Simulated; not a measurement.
1,2-elimination

Start structure (SiN2H6S, singlet), relaxed at PBE0-D4/def2-TZVP:

Si1  (0.097, -0.162, -0.240)
H2  (1.022, -0.733, -1.256)
S3  (-1.796, 0.083, -1.231)
H4  (-1.248, 0.213, -2.449)
N5  (0.925, 1.207, 0.356)
N6  (-0.335, -1.089, 1.122)
H7  (1.552, 1.709, -0.251)
H8  (0.477, 1.826, 1.015)
H9  (0.319, -1.224, 1.876)
H10  (-1.013, -1.830, 1.058)
(Å)

The step: SiN₂H₆S ([NH2][SiH]([NH2])[SH]) → SiN₂H₄S ([NH2][Si]([NH2])[S]) + H₂; bonds formed: H2–H4; bonds broken: Si1–H2, S3–H4. Computed with an electronic-structure code (basis: def2-TZVPP and def2-QZVPP); correlated methods freeze the cores. Extrapolation: Hartree–Fock as exp(−7.88 √X), correlation as X^−2.97. Energies below are by CCSD(T) at an estimated basis limit (MP2 extrapolated from triple and quadruple zeta, plus CCSD(T) − MP2 in triple zeta).

Task: What are the electronic barrier and the energy of the step, from the start structure to the end structure? (An estimate is asked for; the value comes from the calculation.)

Result: By the calculation: Barrier 183.9 kJ/mol; step energy 73.3 kJ/mol (uphill); reverse barrier, their difference, 110.6 kJ/mol. Barrier and step energy count from the start structure, the reverse barrier from the end structure.

The saddle point: One imaginary mode of 1165i cm⁻¹.
```
  pair  start (Å)  saddle (Å)  end (Å)
 H2–H4       2.73        1.02     0.75
Si1–H2       1.49        1.71     3.43
 S3–H4       1.34        1.75     3.30
```

Zero-point energy (harmonic, PBE0-D4): ZPE is 187.9 kJ/mol at the start and 178.3 kJ/mol at the saddle, so the barrier goes from 183.9 to 174.4 kJ/mol.

First-order rate constant out of the start structure at 498 K by transition-state theory, with harmonic vibrational free energies alone and no tunnelling: ΔA‡ = 175.5 kJ/mol, so k = (kB T/h) exp(−ΔA‡/kB T) ≈ 10^-5 s⁻¹ (an order of magnitude at best: rotation, the number of equivalent paths and anharmonicity are left out).

No T1 diagnostic of these runs exceeds 0.013.

Labels in which every atom is bracketed show which atoms are joined, not bond orders.

For scale, one of the runs: CCSD(T)/def2-TZVPP, 230 basis functions (an equivalent command: `dft run in.yaml --threads 4`). Time: 63 s of wall clock on 4 CPU threads; the host was shared. Peak host memory: 3.7 GiB.
